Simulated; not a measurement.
Input:
A basis named .json is the Basis Set Exchange file of that set.

Input:
```yaml
crystal:
  periodic: [false, false, false]
  atoms:
    - {symbol: Si, position_ang: [0.00296417, -0.00425740, 0.93626949]}
    - {symbol: Br, position_ang: [1.06311508, -1.61260081, -0.19795821]}
    - {symbol: Br, position_ang: [-1.06430074, 1.61430377, -0.17654958]}
basis:
  gaussian:
    orbitals: def2-QZVPP.json
hamiltonian:
  xc: pbe
magnetization: {spin_polarized: true, initial_magnetization: 2}
correlation: {method: rpa, electrons: outside_noble_gas}
```

**Question.** Predict the final energy.

**Answer.** -5434.60069 Eh (RPA@PBE/def2-QZVPP). The basis has 248 functions.

This is an excited triplet: at this geometry the singlet lies 1.89 eV lower at RI-MP2/CBS(def2-TZVPPD,def2-QZVPPD)+[CCSD(T)-MP2]/def2-TZVPPD.
